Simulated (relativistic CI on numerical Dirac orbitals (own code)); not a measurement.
**Judd-Ofelt analysis for Cm4+**

These numbers are calculated, not measured: Dirac-Coulomb-Breit CI, separate exchange-only KLI orbitals for each configuration, model QED (radiative potential, 1s self-energy scaled to tabulated hydrogen-like ionisation energies), unscaled Slater integrals (own radial code, finite nucleus).

Configuration 5f⁶ alone, in intermediate coupling. Take Ω₂ = 6.87, Ω₄ = 1.21, Ω₆ = 3.12 (10⁻²⁰ cm²) and refractive index n = 1.93 as given. A_ED = 64π⁴e²ν³ n(n² + 2)²/[27h(2J + 1)] Σ Ω_λ |U^λ|², in Gaussian units with ν in cm⁻¹, and A_MD is n³ times the free-ion magnetic-dipole rate; a dash marks a rate that is forbidden or under 2 % of the level's free-ion decay.

Emitting level ⁷F2 at 5548 cm⁻¹ (radiative decay alone: multiphonon quenching in a host is left out, and the level can lie too high or too low):

```csv
To,ν (cm⁻¹),U² squared,U⁴ squared,U⁶ squared,Free-ion A(M1) (s⁻¹)
⁷F0,5548,0.1025,0.0000,0.0000,-
⁷F1,2870,0.0438,0.0000,0.0000,2.36
```

Problem. Give the rates, branching ratios and the radiative lifetime.

Solution. The rates are:

```csv
To,λ (nm),A_ED (s⁻¹),A_MD (s⁻¹),β (%)
⁷F0,1802,122,0,83.5
⁷F1,3485,7.23,17,16.5
```

τ_rad = 6.82e-03 s. Computed level positions enter as ν³, so measured ones would change the rates. For the strongest line (1802 nm) and an assumed effective width Δλ = 97 nm (300 cm⁻¹), the Füchtbauer-Ladenburg formula σ = λ⁴A/(8πcn²Δλ) gives a peak emission cross-section of 0.47 × 10⁻²⁰ cm².

The run behind this took 0.22 s (wall time) on one thread (processor not recorded).
